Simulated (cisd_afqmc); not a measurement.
Input (AFQMC/CISD/cc-pVDZ; cisd_afqmc is a phaseless AFQMC code with CISD trial states that reads the integrals written by the unnamed code):

Unnamed-code input:
```python
import cisd_afqmc

open("ham.yaml", "w").write("""\
crystal:
  periodic: [false, false, false]
  atoms:
    - {symbol: C, position_ang: [0.34874000, 0.54009333, 0.65614000]}
    - {symbol: C, position_ang: [-0.09986000, -0.22850667, -0.16606000]}
    - {symbol: H, position_ang: [0.74754000, 1.22489333, 1.38654000]}
    - {symbol: H, position_ang: [-1.02446000, -1.19470667, -2.05216000]}
    - {symbol: H, position_ang: [-1.21636000, -1.89970667, -2.27486000]}
basis:
  gaussian:
    orbitals: cc-pVDZ
magnetization: {spin_polarized: true, initial_magnetization: 1}
correlation: {method: ccsd, electrons: outside_noble_gas, hamiltonian_folder: ham}
""")
rep = cisd_afqmc.dft("ham.yaml")
e_ccsd = rep["correlation"]["coupled_cluster"]["energy"]["hartree"]
out = cisd_afqmc.run("ham", e_ccsd, trial="CISD", walkers=2000, populations=1, threads=12, dt=0.005, steps=40, early=24, settle=10, least=100,
    cut=5e-5, rank_cut=2e-4, target=0.0004, seconds=1000, seed=4, memory=62639, gpu=True)
```

Output:

```
orbitals 41, occupied [6, 5], factors 222 of 394, rank of the doubles 178 of 390
E(HF) = -77.282270
E(CCSD) on the cut factors = -77.551069, shift to the whole factors -0.000009
Energy of the trial state on the determinant = -77.551035
  tau behind 7.2 of longer steps, mean of the populations' last blocks
   2.0  -77.56186
   4.0  -77.56240
   6.0  -77.56179
   8.0  -77.56220
  10.0  -77.56273
  12.0  -77.56159
  14.0  -77.56375
  16.0  -77.56302
  18.0  -77.56224
  20.0  -77.56225
  22.0  -77.56188
blocks 99 (1 outliers left out), error by blocks joined: 1: 0.00015, 2: 0.00018, 4: 0.00022, 8: 0.00019
E(AFQMC/CISD) = -77.56229 +/- 0.00022
```

The determinant is spin-contaminated: <S^2> is 1.15, 0.40 over the pure value.
